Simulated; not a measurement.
Reactions of H$_{7}$NSi$_{2}$, SMILES `N[SiH2][SiH3]`.

Program: an electronic-structure code. Geometries: PBE0-D4/def2-TZVP. ΔE: electronic, gas phase. CCSD(T)/CBS is the MP2 limit (def2-TZVPP, def2-QZVPP) plus CCSD(T) − MP2 in def2-TZVPP, frozen cores. This one scheme is used for every species, atoms too. Open shells (•) are unrestricted, without spin–orbit coupling. Spin–orbit coupling would lower the free atoms: a little for Cl. For Br, Ga outer-core shells are correlated without core-valence functions, so the limit isn't a true one: a few kJ/mol of doubt a bond, and 10 to 20 or more in all where bonds break to atoms. Scalar relativity is left out up to krypton. Each species was taken in one conformer, which may not be the lowest.

Order these by ΔE at CCSD(T)/CBS, lowest first. (Estimate.)
A. `N[SiH2][SiH3]` + `BN` → `BN[SiH3]` + `N[SiH3]`
B. `N[SiH2][SiH3]` + Cl• → `N[SiH][SiH3]`• + HCl
C. `N[SiH2][SiH3]` + `[OH][Ga]([OH])[Br]` → `[OH][Ga]([Br])[O][SiH3]` + `N[SiH3]`
D. `N[SiH2][SiH3]` + `FC[SiH3]` → `FC([SiH3])[SiH2][SiH3]` + NH₃
E. `N[SiH2][SiH3]` + `NCF` → `FCN[SiH2][SiH3]` + NH₃
F. `N[SiH2][SiH3]` + `C=CS` → `C=CS[SiH2]N` + SiH₄
G. `N[SiH2][SiH3]` + `F[C](F)F`• → `N[SiH][SiH3]`• + `FC(F)F`
H. `N[SiH2][SiH3]` + CH₃SH → `CS[SiH2][SiH3]` + NH₃

C (-102.0 kJ/mol), G (-91.4 kJ/mol), F (-76.4 kJ/mol), B (-63.1 kJ/mol), A (-41.3 kJ/mol), H (-21.8 kJ/mol), E (0.0 kJ/mol), D (+47.9 kJ/mol).

Largest T1 diagnostic: 0.016, for `N[SiH][SiH3]`•.

Wall times of runs on species here: PBE0-D4/def2-TZVP vibrational analysis (15 runs), 1.5 s to 1.7 min each. They ran on 2 to 4 threads of various AMD EPYC, Arm Neoverse and Intel Xeon processors (where recorded), plus one NVIDIA H100 GPU for one of the runs. Some shared hosts and GPUs; development build.
